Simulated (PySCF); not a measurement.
A PySCF script (with the pyscf-properties extension) for the NMR shieldings of `C[C@@H]1C[C@H](C#N)/C(=C/F)[SiH2]1`, C7H10FNSi, on a GFN2-xTB geometry:

```python
import basis_set_exchange as bse
import numpy as np
from pyscf import gto, dft
from pyscf.prop import nmr

atoms = """
C     2.545096    0.191901   -0.778692
C     1.353356   -0.011111    0.147014
C     0.387284   -1.064218   -0.407248
C    -0.928490   -0.993290    0.388584
C    -1.962822   -1.766623   -0.250665
N    -2.776045   -2.372499   -0.779264
C    -1.303413    0.465432    0.524990
C    -2.550998    0.877134    0.653056
F    -2.834788    2.187035    0.780177
Si    0.254854    1.532479    0.430971
H     3.241282    0.908805   -0.349940
H     2.221256    0.568958   -1.746342
H     3.075843   -0.745768   -0.939898
H     1.733225   -0.372356    1.109092
H     0.175101   -0.844287   -1.456767
H     0.811999   -2.069321   -0.355314
H    -0.764549   -1.409064    1.392253
H    -3.447410    0.269872    0.674672
H     0.225836    2.428253   -0.723970
H     0.538233    2.229348    1.684255
"""
names = dict.fromkeys(["C", "N", "F", "Si", "H"], "pcSseg-1")
basis = {el: gto.basis.parse(bse.get_basis(n, elements=[el], fmt="nwchem")) for el, n in names.items()}
mol = gto.M(atom=atoms, basis=basis, charge=0, verbose=0)
mf = dft.RKS(mol, xc="PBE0")
mf.grids.level = 2
mf.grids.alignment = dft.numint.BLKSIZE   # the property module wants whole blocks of grid points
mf.conv_tol = 1e-9
mf.kernel()

calc = nmr.RKS(mf)   # GIAO
C = mf.mo_coeff
Co = C[:, mf.mo_occ > 0]
resp = mf.gen_response(singlet=True, hermi=2)
def vind(x):   # induced exchange potential for any number of trial vectors
    d = np.einsum("pi,xij,qj->xpq", C, 2 * x.reshape(-1, C.shape[1], Co.shape[1]), Co, optimize=True)
    return np.einsum("xpq,pi,qj->xij", resp(d - d.transpose(0, 2, 1)), C, Co, optimize=True).ravel()
mo1, _ = nmr.rhf.solve_mo1(calc, with_cphf=vind)
sigma = calc.kernel(mo1)
for i, s in enumerate(sigma):   # ppm
    w = np.linalg.eigvalsh((s + s.T) / 2)
    print("%2d %-2s iso %8.1f  s11 %8.1f  s22 %8.1f  s33 %8.1f" % (i, mol.atom_pure_symbol(i), w.mean(), *w))
```

**Question.** What are the results?

**Answer.** 
```
 0 C  iso    168.2  s11    155.8  s22    162.6  s33    186.3
 1 C  iso    164.5  s11    150.0  s22    164.4  s33    178.9
 2 C  iso    140.4  s11    109.5  s22    144.8  s33    167.0
 3 C  iso    155.4  s11    137.1  s22    161.3  s33    167.9
 4 C  iso     61.6  s11    -58.3  s22    -52.5  s33    295.6
 5 N  iso    -32.1  s11   -192.5  s22   -188.0  s33    284.2
 6 C  iso     66.7  s11    -29.9  s22     91.7  s33    138.2
 7 C  iso     17.6  s11    -93.1  s22     69.5  s33     76.3
 8 F  iso    265.9  s11    153.5  s22    278.0  s33    366.1
 9 Si iso    387.2  s11    350.0  s22    373.1  s33    438.6
10 H  iso     30.2  s11     25.1  s22     27.7  s33     37.8
11 H  iso     30.7  s11     26.5  s22     29.1  s33     36.5
12 H  iso     30.2  s11     25.3  s22     27.9  s33     37.5
13 H  iso     30.4  s11     26.3  s22     28.7  s33     36.2
14 H  iso     30.2  s11     25.9  s22     30.8  s33     33.8
15 H  iso     29.3  s11     24.5  s22     28.7  s33     34.8
16 H  iso     28.6  s11     25.3  s22     26.6  s33     33.8
17 H  iso     24.1  s11     20.8  s22     22.9  s33     28.5
18 H  iso     27.3  s11     23.8  s22     25.8  s33     32.2
19 H  iso     27.0  s11     23.4  s22     24.9  s33     32.8
```

These numbers come from an equivalent density-fitted implementation of the same equations, which agrees with the script to about 0.01 ppm for H and up to a few tenths of a ppm for heavy atoms, so last digits may differ.

**Question.** Turn these shieldings into chemical shifts. Scale: 13C (σref 186.93), 29Si (σref 349.16), 1H (σref 31.72) vs TMS; 15N (σref 267.73) vs NH3; 19F (σref 170.95) vs CFCl3 (reference shieldings calculated alike).

**Answer.** Averaging equivalent atoms: C 7: 169.4; C 4: 125.3; C 6: 120.2; C 2: 46.5; C 3: 31.5; C 1: 22.5; C 0: 18.7; N 5: 299.8; F 8: -95.0; Si 9: -38.1; H 17: 7.63; H 19: 4.68; H 18: 4.45; H 16: 3.15; H 15: 2.38; H 14: 1.53; H 10/11/12: 1.33; H 13: 1.31 ppm. Unscaled 19F shifts against computed CFCl3 carry errors that often reach 10 to 50 ppm. Experimental scales use liquid or dissolved standards, which lie at an offset from isolated NH3 (liquid NH3: subtract about 20 ppm). Unscaled 15N shifts of sp2 nitrogen come out 20 to 40 ppm too high even then.

Size and cost of the density-fitted run: 227 basis functions, 59 s wall time on 1 thread of an Arm Neoverse V2, shared host; peak memory 1.1 GiB.
